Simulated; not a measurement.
All-electron atom: Np in [Rn] 5f4 6d1 7s2 (the NIST ground configuration).

Method: scalar-relativistic Kohn-Sham, LDA (Slater exchange, VWN5 correlation), spin-polarised, spherical densities, finite nucleus; open shells are filled with parallel spins first (spin-orbit coupling, left out, can overturn this in heavy ions); Fermi nuclear charge, rms radius 5.7436 fm; computed with a radial shooting solver on a logarithmic mesh with Libxc functionals.

Energy parts (eV):
total: -781898.20
kinetic: 922138.40
electron-nucleus: -1982004.39
Hartree: 290675.10
exchange-correlation: -12707.31

Orbitals (lengths in bohr, moments of r in powers of bohr; <r^-3> diverges for s and p1/2):
| orbital | occ. | eigenvalue (eV) | <r^-3> |
|---|---|---|---|
| 1s up | 1 | -118936.9 | - |
| 1s down | 1 | -118937.0 | - |
| 2s up | 1 | -22335.48 | - |
| 2s down | 1 | -22335.45 | - |
| 2p up | 3 | -18508.43 | 49690 |
| 2p down | 3 | -18508.41 | 49690 |
| 3s up | 1 | -5660.524 | - |
| 3s down | 1 | -5660.154 | - |
| 3p up | 3 | -4600.454 | 12100 |
| 3p down | 3 | -4600.073 | 12100 |
| 3d up | 5 | -3691.062 | 1333 |
| 3d down | 5 | -3690.752 | 1333 |
| 4s up | 1 | -1451.679 | - |
| 4s down | 1 | -1451.395 | - |
| 4p up | 3 | -1105.253 | 3202 |
| 4p down | 3 | -1104.989 | 3201 |
| 4d up | 5 | -760.6230 | 322.1 |
| 4d down | 5 | -760.3343 | 322.0 |
| 4f up | 7 | -397.0462 | 72.29 |
| 4f down | 7 | -396.6446 | 72.30 |
| 5s up | 1 | -325.8342 | - |
| 5s down | 1 | -324.5346 | - |
| 5p up | 3 | -217.8220 | 770.1 |
| 5p down | 3 | -216.1697 | 774.5 |
| 5d up | 5 | -105.3561 | 63.20 |
| 5d down | 5 | -103.3417 | 63.70 |
| 5f up | 4 | -5.1916 | 6.222 |
| 5f down | 0 | -3.0622 | 6.084 |
| 6s up | 1 | -50.8755 | - |
| 6s down | 1 | -48.6695 | - |
| 6p up | 3 | -24.8182 | 124.9 |
| 6p down | 3 | -22.9558 | 121.4 |
| 6d up | 1 | -2.7822 | 4.031 |
| 6d down | 0 | -1.8287 | 3.302 |
| 7s up | 1 | -4.6988 | - |
| 7s down | 1 | -4.0763 | - |

The highest occupied level is 6d up at -2.782 eV. The configuration is held as typed, so some empty levels lie below it. The density falls to 0.001 e/bohr^3 at r = 5.30 bohr. The spin density at the nucleus is 1.19 e/bohr^3 (1s 0.03, 2s -1.77, 3s -7.20, 4s 5.58, 5s -33.74, 6s 18.07, 7s 20.21). Summed over all electrons, <r^2> = 101.7 bohr^2, which gives a Langevin (diamagnetic) susceptibility term of -80.5 x 10^-6 cm^3/mol. For comparison, the ionisation energy in NIST's Atomic Spectra Database is 6.266 eV (measured). In exact Kohn-Sham theory the highest level is minus the ionisation energy, but local and semilocal functionals leave it too shallow, through self-interaction and a potential that decays too fast; potentials with the right tail come closer. Spin moment in Bohr magnetons: 5. The electron density at the nucleus is 7.433e+06 e/bohr^3 (large components only).

The calculation behind this took 0.19 s (wall time) on one thread (processor not recorded).
